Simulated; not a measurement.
Telling isomers of ClGaH4Si apart by their spectra

These gas-phase data were calculated for one isomer of ClGaH4Si at B3LYP-D3(BJ)/6-311G** (harmonic, unscaled wavenumbers; equilibrium rotational constants with average atomic masses):

* rotational constants: 10.86, 1.397, 1.256 GHz
* all wavenumbers above 1500 cm⁻¹: 2220, 2208, 1966, 1939
* dipole moment: 1.72 D (PBE0/def2-TZVPD)

Candidates:

(1) `Cl[SiH2][GaH2]`, a singlet
(2) `[SiH3][GaH][Cl]`, a singlet

Q: Which candidate do the data belong to?

A: Candidate (1). 2 modes lie between 2000 and 2380 cm⁻¹, one for each Si–H bond, while (2) has 3.

The same quantities for all candidates:

```tsv
	rotational constants (GHz)	wavenumbers above 1500 cm⁻¹	dipole (D)	E above the lowest, B3LYP-D3(BJ)/6-311G** (kcal/mol)
(1)	10.86, 1.397, 1.256	2220, 2208, 1966, 1939	1.72	13.8
(2)	7.649, 1.995, 1.612	2233, 2232, 2217, 1971	2.42	0.0
```

Harmonic stretches to hydrogen usually lie a few per cent above observed fundamentals. Each candidate is one conformer. Programs: an electronic-structure code.

Cost: 6 timed runs behind this (inputs of 7 atoms) took 5.1 to 68 s of wall time each (median 20 s), on 2 threads of Arm Neoverse V2. The hosts were shared, so the times are rough. The program was a development build.
